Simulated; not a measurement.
I13+, 40 electrons, occupied as [Kr] 4d4. All-electron calculation, scalar-relativistic Kohn-Sham, BLYP, spin-polarised, spherical densities, finite nucleus; open shells are filled with parallel spins first (spin-orbit coupling, left out, can overturn this in heavy ions); Fermi nuclear charge, rms radius 4.75 fm. Program: a radial shooting solver on a logarithmic mesh with Libxc functionals.

Unscreened Slater integrals over Kohn-Sham orbitals (cm^-1). They are taken over the spin-up orbitals.

integral    value
F0(4d,4d)  248340
F2(4d,4d)  128050
F4(4d,4d)   86510
F0(4d,4p)  256570
F2(4d,4p)  133070
G1(4d,4p)  168820
G3(4d,4p)  106480
F0(4d,4s)  261940
G2(4d,4s)  131390
F0(4d,3d)  324570
F2(4d,3d)   81532
F4(4d,3d)   38865
G0(4d,3d)   26643
G2(4d,3d)   32145
G4(4d,3d)   24830
F0(4p,4p)  266050
F2(4p,4p)  140570
F0(4p,4s)  272070
G1(4p,4s)  185940
F0(4p,3d)  340580
F2(4p,3d)   88645
G1(4p,3d)   28680
G3(4p,3d)   28371
F0(4s,4s)  278670
F0(4s,3d)  352750
G2(4s,3d)   30528
F0(3d,3d)  694550
F2(3d,3d)  349000
F4(3d,3d)  223340

Derived for the open shells (J is the average intra-shell exchange parameter used in DFT+U). 4d: Racah B = F2/49 - 5 F4/441 = 1632 cm^-1, C = 35 F4/441 = 6866 cm^-1, C/B = 4.21, F4/F2 = 0.676, J = (F2 + F4)/14 = 15330 cm^-1.

Cost: the calculation behind this needed 0.27 s of wall time on one thread (processor not recorded).
